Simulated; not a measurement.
The numbers below are computed, except where a source is named.
All-electron atom: Lu LXI in [Ne] 3s1 (the NIST ground configuration).

Code: a radial shooting solver on a logarithmic mesh with Libxc functionals. Model: Dirac Kohn-Sham, revPBE, spin-unpolarised, spherical densities, finite nucleus; Fermi nuclear charge, rms radius 5.37 fm.

Energy parts (eV):
| part | energy |
|---|---|
| total | -281453.45 |
| kinetic | 322286.65 |
| electron-nucleus | -622815.55 |
| Hartree | 22751.70 |
| exchange-correlation | -3676.24 |

Orbitals (lengths in bohr, moments of r in powers of bohr; <r^-3> diverges for s and p1/2; r(max) is where P^2 peaks; r(90%) holds 90 % of the orbital's charge):
orbital,occ.,eigenvalue (eV),r(max),r(90%),<r^-3>,<1/r>,small-component weight
1s1/2,2,-68207.33,0.01213,0.0351,-,82.24,7.12e-02
2s1/2,2,-15505.93,0.06893,0.124,-,20.22,1.65e-02
2p1/2,2,-15092.21,0.05142,0.109,-,20.14,1.65e-02
2p3/2,4,-13934.68,0.05779,0.119,14670,17.23,1.51e-02
3s1/2,1,-6406.600,0.1836,0.279,-,8.257,6.60e-03
3p1/2,0,-6262.914,0.1705,0.268,-,8.188,6.53e-03
3p3/2,0,-5948.443,0.1815,0.282,4194,7.391,6.17e-03
3d3/2,0,-5769.434,0.1385,0.248,756.6,7.256,5.97e-03
3d5/2,0,-5692.988,0.1416,0.252,653.0,7.063,5.87e-03
4s1/2,0,-3469.357,0.3598,0.498,-,4.434,3.54e-03
4f5/2,0,-3138.532,0.2586,0.422,90.67,3.877,3.13e-03
4f7/2,0,-3124.914,0.2605,0.424,87.32,3.843,3.12e-03

The highest occupied level is 3s1/2 at -6406.6 eV. The density falls to 0.001 e/bohr^3 at r = 0.52 bohr. Summed over all electrons, <r^2> = 0.09536 bohr^2, which gives a Langevin (diamagnetic) susceptibility term of -0.0755 x 10^-6 cm^3/mol. The electron density at the nucleus is 1.096e+06 e/bohr^3. For comparison, the ionisation energy in NIST's Atomic Spectra Database is 6452 eV (theoretical). In exact Kohn-Sham theory the highest level is minus the ionisation energy, but local and semilocal functionals leave it too shallow, through self-interaction and a potential that decays too fast; potentials with the right tail come closer.

Beside tabulated values, note that spin-unpolarised runs miss the spin-polarisation part of the exchange energy of open shells.

Cost: the run behind this needed 0.08 s of wall time on one thread of Arm Neoverse N1. The host was shared with other jobs, which can slow a run.
